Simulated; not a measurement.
Start from `NC(O)(F)[SiH2]O` and change one atom or group to get `NC(O)(F)F`.

PBE0-D4/def2-TZVP geometries, multiplicity 1. Each molecule was computed in one conformer, which needn't be the lowest.

| property | `NC(O)(F)[SiH2]O` |
| --- | --- |
| HOMO energy (PBE/def2-TZVPP) / eV | -6.09 |
| HOMO–LUMO gap (B3LYP/def2-TZVPP) / eV | 7.03 |
| LUMO energy (B3LYP/def2-TZVPP) / eV | -0.34 |
| size of the dipole moment (B3LYP/def2-TZVPP) / D | 1.30 |
| LUMO energy (ωB97M-V/def2-TZVPP) / eV | 1.55 |
| HOMO energy (PBE0/def2-TZVPP) / eV | -7.59 |

(1) What does the change do to each property? (Estimate.)

Answers

(1) The program gave:
| property | `NC(O)(F)F` | shift |
| --- | --- | --- |
| HOMO energy (PBE/def2-TZVPP) / eV | -6.86 | -0.77 |
| HOMO–LUMO gap (B3LYP/def2-TZVPP) / eV | 8.76 | 1.73 |
| LUMO energy (B3LYP/def2-TZVPP) / eV | 0.51 | 0.85 |
| size of the dipole moment (B3LYP/def2-TZVPP) / D | 1.93 | 0.63 |
| LUMO energy (ωB97M-V/def2-TZVPP) / eV | 2.30 | 0.75 |
| HOMO energy (PBE0/def2-TZVPP) / eV | -8.51 | -0.92 |

With PBE0 the HOMO falls by 0.92 eV and the LUMO rises by 0.97 eV, so the gap widens by about 1.89 eV. PBE moves the HOMO by -0.77 eV and ωB97M-V by -1.03 eV. Dipoles are sizes alone; their direction can turn.

B3LYP here is the variant with VWN-RPA as its local correlation; programs differ in this.

Positive LUMOs are unbound, so they and the gaps depend on the basis.

Wall-clock times of runs on species here (8 to 12 atoms): PBE0-D4/def2-TZVPP single point (2 runs), 3 to 8 s each on 2 to 4 threads; B97M-V/def2-TZVPP single point, 8.5 s on 2 threads; PBE0-D4/def2-TZVP relaxation (2 runs), 25 s to 1.8 min each on 2 to 4 threads; PBE0-D4/def2-TZVP vibrational analysis, 1.8 min on 2 threads. They ran on Arm Neoverse V1 or Intel Xeon at 2.5 GHz. The hosts were shared, so the times are rough. The program was a development build.
